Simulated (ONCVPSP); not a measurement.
## LDA (Perdew-Zunger) ONCV dataset for Cu, scalar-relativistic all-electron reference.

The input file (ONCVPSP 4.0.1):

```
# ATOM AND REFERENCE CONFIGURATION
# atsym  z   nc   nv     iexc    psfile
  Cu 29.00    3    5        3      upf
#
#   n    l    f
    1    0    2.00
    2    0    2.00
    2    1    6.00
    3    0    2.00
    3    1    6.00
    3    2   10.00
    4    0    0.50
    4    1    0.50
#
# PSEUDOPOTENTIAL AND OPTIMIZATION
# lmax
    2
#
#   l,   rc,      ep,       ncon, nbas, qcut
    0    1.45    0.00    4    8    7.80
    1    1.55    0.00    4    8   10.70
    2    1.40    0.00    5   10    8.70
#
# LOCAL POTENTIAL
# lloc, lpopt,  rc(5),   dvloc0
    4    5    0.85    4.00
#
# VANDERBILT-KLEINMAN-BYLANDER PROJECTORs
# l, nproj, debl
    0    2    0.60
    1    2    2.10
    2    1    0.40
#
# MODEL CORE CHARGE
# icmod, fcfact, rcfact
    0    0.00    0.00
#
# LOG DERIVATIVE ANALYSIS
# epsh1, epsh2, depsh
   -6.00    5.00    0.04
#
# OUTPUT GRID
# rlmax, drl
    6.00    0.01
#
# TEST CONFIGURATIONS
# ncnf
    4
# nvcnf
#   n    l    f
    5
    3    0    2.00
    3    1    6.00
    3    2   10.00
    4    0    1.00
    4    1    0.00
#
    5
    3    0    2.00
    3    1    6.00
    3    2   10.00
    4    0    0.00
    4    1    0.00
#
    5
    3    0    2.00
    3    1    6.00
    3    2    9.00
    4    0    0.00
    4    1    0.00
#
    5
    3    0    2.00
    3    1    6.00
    3    2    9.00
    4    0    2.00
    4    1    0.00
#
```

Command:

```bash
oncvpsp.x < Cu.dat > Cu.out
```

Output (shortened: citation, most of the input echo, consistency checks and plot data are left out):

```
ONCVPSP  (Optimized Norm-Conservinng Vanderbilt PSeudopotential)
scalar-relativistic version 4.0.1

#   n    l    f        energy (Ha)
    1    0    2.00    -3.2466200E+02
    2    0    2.00    -3.9007643E+01
    2    1    6.00    -3.3717204E+01
    3    0    2.00    -4.2362387E+00
    3    1    6.00    -2.6886809E+00
    3    2   10.00    -2.3670420E-01
    4    0    0.50    -2.0816753E-01
    4    1    0.50    -5.1771884E-02

Reference configufation results
  iterations    36
  all-electron total energy (Ha)   -1.65218294D+03

Begin loop to  construct optimized pseudo wave functions
and semi-local pseudopoentials for all angular momenta

Calculating optimized projector #   1

 for l=   0

    Fraction of norm inside rc  0.985179
    Optimizing pswf for qcut=   7.81 a_B^-1,  ecut=  30.51 Ha
    Residual kinetic energy error=  2.89D-07 Ha

    Energy error per electron        Cutoff
         Ha          eV             Ha
         0.01000     0.27211       13.60
         0.00100     0.02721       17.71
         0.00010     0.00272       21.18
         0.00001     0.00027       24.06

Calculating optimized projector #   2

 for l=   0

    Fraction of norm inside rc  0.072179
    Optimizing pswf for qcut=   7.81 a_B^-1,  ecut=  30.51 Ha
    Residual kinetic energy error=  6.39D-06 Ha

    Energy error per electron        Cutoff
         Ha          eV             Ha
         0.01000     0.27211        8.89
         0.00100     0.02721       12.81
         0.00010     0.00272       16.28
         0.00001     0.00027       28.84

Calculating optimized projector #   1

 for l=   1

    Fraction of norm inside rc  0.979955
    Optimizing pswf for qcut=  10.69 a_B^-1,  ecut=  57.11 Ha
    Residual kinetic energy error=  2.09D-08 Ha

    Energy error per electron        Cutoff
         Ha          eV             Ha
         0.01000     0.27211       29.63
         0.00100     0.02721       36.67
         0.00010     0.00272       42.67
         0.00001     0.00027       47.49

Calculating optimized projector #   2

 for l=   1

    Fraction of norm inside rc  0.020607
    Optimizing pswf for qcut=  10.69 a_B^-1,  ecut=  57.11 Ha
    Residual kinetic energy error=  3.90D-09 Ha

    Energy error per electron        Cutoff
         Ha          eV             Ha
         0.01000     0.27211       16.68
         0.00100     0.02721       26.51
         0.00010     0.00272       34.77
         0.00001     0.00027       41.72

Calculating optimized projector #   1

 for l=   2

    Fraction of norm inside rc  0.787320
    Optimizing pswf for qcut=   8.69 a_B^-1,  ecut=  37.79 Ha
    Residual kinetic energy error=  6.85D-03 Ha

    Energy error per electron        Cutoff
         Ha          eV             Ha
         0.01000     0.27211       36.10
         0.00100     0.02721      145.92
         0.00010     0.00272      193.73
         0.00001     0.00027      219.57

Construct Vanderbilt / Kleinmman-Bylander projectors

B matrix Hermiticity error, ll=   0
   1   2    4.3553E-04

  Orthonormal projector coefficients  8.1106E+00  1.1972E+00

B matrix Hermiticity error, ll=   1
   1   2    1.4131E-04

  Orthonormal projector coefficients -2.0908E+00 -4.3173E-01

Pseudoatom total energy -189.295717

Diagnostic tests using Vanderbilt-Kleinman-Bylander pseudopotentials
  1 or more projectors used as specified by nproj input data

   l    rcore       rmatch      e in        delta e   norm test  slope test

   0   1.4532604   1.4973846  -4.2362387   0.0000064   1.0002426   1.0002098
   0   1.4532604   1.4973846  -0.2081675   0.0000023   1.0000256   1.0000184

   1   1.5521055   1.5992308  -2.6886809  -0.0000071   1.0002614   1.0002471
   1   1.5521055   1.5992308  -0.0517719   0.0000014   1.0000299   1.0000274

   2   1.4020244   1.4445929  -0.2367042  -0.0000019   0.9999988   1.0000080

 Testing for bound ghosts
   n   l    E NL Schr. Eq   E Basis Diag.   E Cutoff

   1   0       -4.236232       -4.236228    125.55
   2   0       -0.208165       -0.131100    125.55

   2   1       -2.688688       -2.688679    126.61
   3   1       -0.051770        0.098025    126.61

   3   2       -0.236706       -0.232956    225.55

 Testing for highly-localized positive-energy ghosts
       l    <radius>/rc     E Basis Diag.   E Cutoff

Test configuration 0

   n   l     f        eae           eps        diff
   1   0  2.0000 -324.66199817
   2   0  2.0000  -39.00764329
   2   1  6.0000  -33.71720379
   3   0  2.0000   -4.23623869   -4.23623226    6.43D-06
   3   1  6.0000   -2.68868085   -2.68868799   -7.14D-06
   3   2 10.0000   -0.23670420   -0.23670605   -1.85D-06
   4   0  0.5000   -0.20816753   -0.20816520    2.33D-06
   4   1  0.5000   -0.05177188   -0.05177049    1.39D-06

    Total energies and differences
      AE_ref= -1.65218294D+03  AE_tst= -1.65218294D+03  dif=  0.00D+00
      PS_ref= -1.89295717D+02  PS_tst= -1.89295717D+02  dif= -8.39D-11
      PSP excitation error=  8.39D-11

Test configuration 1

   n   l     f        eae           eps        diff
   1   0  2.0000 -324.62086911
   2   0  2.0000  -38.96923976
   2   1  6.0000  -33.67858953
   3   0  2.0000   -4.19497476   -4.19493166    4.31D-05
   3   1  6.0000   -2.64714112   -2.64724247   -1.01D-04
   3   2 10.0000   -0.19568364   -0.19562645    5.72D-05
   4   0  1.0000   -0.17878774   -0.17887210   -8.44D-05

    Total energies and differences
      AE_ref= -1.65218294D+03  AE_tst= -1.65225929D+03  dif= -7.63D-02
      PS_ref= -1.89295717D+02  PS_tst= -1.89372063D+02  dif= -7.63D-02
      PSP excitation error= -7.72D-07

Test configuration 2

   n   l     f        eae           eps        diff
   1   0  2.0000 -324.94037926
   2   0  2.0000  -39.27899553
   2   1  6.0000  -33.98922222
   3   0  2.0000   -4.51414786   -4.51378683    3.61D-04
   3   1  6.0000   -2.96740746   -2.96697493    4.33D-04
   3   2 10.0000   -0.51473664   -0.51485675   -1.20D-04

    Total energies and differences
      AE_ref= -1.65218294D+03  AE_tst= -1.65194928D+03  dif=  2.34D-01
      PS_ref= -1.89295717D+02  PS_tst= -1.89062153D+02  dif=  2.34D-01
      PSP excitation error=  1.05D-04

Test configuration 3

psatom: WARNING lschvkbb convergence error n,l,iter=   3   1   4
ea(ii),et,emin,emax -5.637539E-02 -6.201292E-02 -6.201292E-02 -6.201292E-02
run_config: WARNING for fully non-local PS atom, stg. 1
 WARNING no output for configuration 4

Test configuration 4

   n   l     f        eae           eps        diff
   1   0  2.0000 -324.81207852
   2   0  2.0000  -39.18168459
   2   1  6.0000  -33.88882504
   3   0  2.0000   -4.38831506   -4.38980503   -1.49D-03
   3   1  6.0000   -2.83595273   -2.83751800   -1.57D-03
   3   2  9.0000   -0.35982355   -0.35878188    1.04D-03
   4   0  2.0000   -0.22224103   -0.22271173   -4.71D-04

    Total energies and differences
      AE_ref= -1.65218294D+03  AE_tst= -1.65218562D+03  dif= -2.67D-03
      PS_ref= -1.89295717D+02  PS_tst= -1.89299027D+02  dif= -3.31D-03
      PSP excitation error=  6.36D-04
```

The run took about 2.3 s on one core of a shared server CPU.
